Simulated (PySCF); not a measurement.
A GIAO shielding run with PySCF 2.14.0 with density-fitted response routines (density fitting, scalar relativity only through the core potential, gas phase) on SMILES [O+]#[C-]->[Ru](<-[PH3])(<-[PH3])(<-[C-]#[O+])<-[C-]#[O+], C3H6O3P2Ru:

```
$ OMP_NUM_THREADS=1 python probes_run.py task.json out

{"job": {"kind": "nmr", "xc": "PBE0", "basis": {"default": "pcSseg-1", "Ru": "def2-TZVP"}}, "charge": 0, "multiplicity": 1}
Ru    -0.007668    -0.007129     0.002317
P     -0.023375     0.016772     2.314864
H      0.695884     1.028908     3.002745
H      0.483680    -1.103202     3.023912
H     -1.257894     0.146758     3.003064
P      0.008265    -0.031425    -2.310846
H      0.667680    -1.089315    -2.989215
H      0.601101     1.051803    -3.010263
H     -1.222158    -0.077929    -3.016890
C      1.905138     0.000391     0.015404
O      3.057905     0.006267     0.022674
C     -0.951790     1.658885    -0.020895
O     -1.508609     2.668167    -0.031424
C     -0.956962    -1.670711     0.015155
O     -1.523946    -2.674370     0.023399
```

Hardware: 1 thread of an Arm Neoverse V1, shared host. The job also computes population analyses, field gradients.

**Question.** How large is the calculation?

**Answer.** 94 electrons, 220 basis functions and 1237 auxiliary functions.

**Question.** How long does it take, and how much memory does it need?

**Answer.** 66 s of wall time, with 15 SCF cycles and 5 response iterations; peak memory 1.2 GiB. Times on a shared host scatter by some tens of per cent.

**Question.** And these other runs on the same molecule and hardware: GIAO shielding at wB97X-D/pcSseg-1 (def2-TZVP on Ru)?

**Answer.** wB97X-D/pcSseg-1 (def2-TZVP on Ru): 220 functions, 67 s.
